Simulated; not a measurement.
Reactions of C2H7AlFN (`C[NH][Al]([CH3])[F]`).

Gas-phase electronic energies from the program, PBE0-D4/def2-TZVP geometries. CBS: MP2 limit from def2 TZ/QZ plus the TZ coupled-cluster correction, frozen cores. This one scheme is used for every species. Functionals use def2-TZVPP. def2 core potentials past Kr. For Br, Ge, Mo outer-core shells are correlated without core-valence functions, which leaves a few kJ/mol of doubt a bond. Scalar relativity is left out up to krypton. Each species was taken in one conformer, which may not be the lowest.

| reaction | r2SCAN-D4 (kcal/mol) | PBE-D4 (kcal/mol) | PBE0-D4 (kcal/mol) | CCSD(T)/CBS(def2) (kcal/mol) |
| --- | --- | --- | --- | --- |
| `C[NH][Al]([CH3])[F]` + H₂ → `C[NH][AlH][F]` + CH₄ | -4.6 | -4.5 | -5.3 | -5.2 |
| `C[NH][Al]([CH3])[F]` + `O=CB(O)O` → `C[NH][Al]([OH])[F]` + `CB(O)C=O` | 0.0 | 1.2 | 0.8 | -1.0 |
| `C[NH][Al]([CH3])[F]` + `[NH]=[Mo](=[NH])([NH2])[OH]` → `C[O][Mo](=[NH])(=[NH])[NH2]` + `C[NH][AlH][F]` | 22.9 | 22.0 | 22.6 | 22.9 |
| `C[NH][Al]([CH3])[F]` + HBr → `C[NH][Al]([F])[Br]` + CH₄ | -39.4 | -36.8 | -38.3 | -39.2 |
| `C[NH][Al]([CH3])[F]` + `CC(C)S` → `C[NH][AlH][F]` + `CC(C)(C)S` | 10.0 | 10.0 | 9.7 | 8.5 |
| `C[NH][Al]([CH3])[F]` → `C[N](C)[AlH][F]` | 18.1 | 17.1 | 17.4 | 17.7 |
| `C[NH][Al]([CH3])[F]` + `C[N](C)[Zn][Br]` → `C[NH][Al]([F])[Br]` + `[CH3][Zn][N](C)C` | 0.2 | -0.1 | 1.3 | 1.6 |
| `C[NH][Al]([CH3])[F]` + H₂S → `[CH3][Al]([F])[SH]` + CH₃NH₂ | -6.1 | -6.5 | -6.8 | -5.6 |
| `C[NH][Al]([CH3])[F]` + `F[SiH2][GeH2][SiH3]` → `[CH3][Al]([F])[SiH2]F` + `C[NH][GeH2][SiH3]` | 30.2 | 27.5 | 28.4 | 29.6 |
| `C[NH][Al]([CH3])[F]` → `C[CH2][Al]([NH2])[F]` | -5.9 | -5.6 | -5.9 | -6.5 |

Largest T1 diagnostic: 0.022, for `[NH]=[Mo](=[NH])([NH2])[OH]`.

Wall-clock times of runs on species here (2 to 15 atoms): PBE-D4/def2-TZVPP single point (23 runs), 0.1 to 7.5 s each on 2 to 4 threads, plus one NVIDIA H100 GPU for 2 of the runs; PBE0-D4/def2-TZVP vibrational analysis (18 runs), 0.15 s to 6.3 min each on 2 to 4 threads, plus one NVIDIA H100 GPU for 2 of the runs. They ran on various AMD EPYC, Arm Neoverse and Intel Xeon processors (where recorded). Some hosts and some GPUs were shared, and the program was a development build.
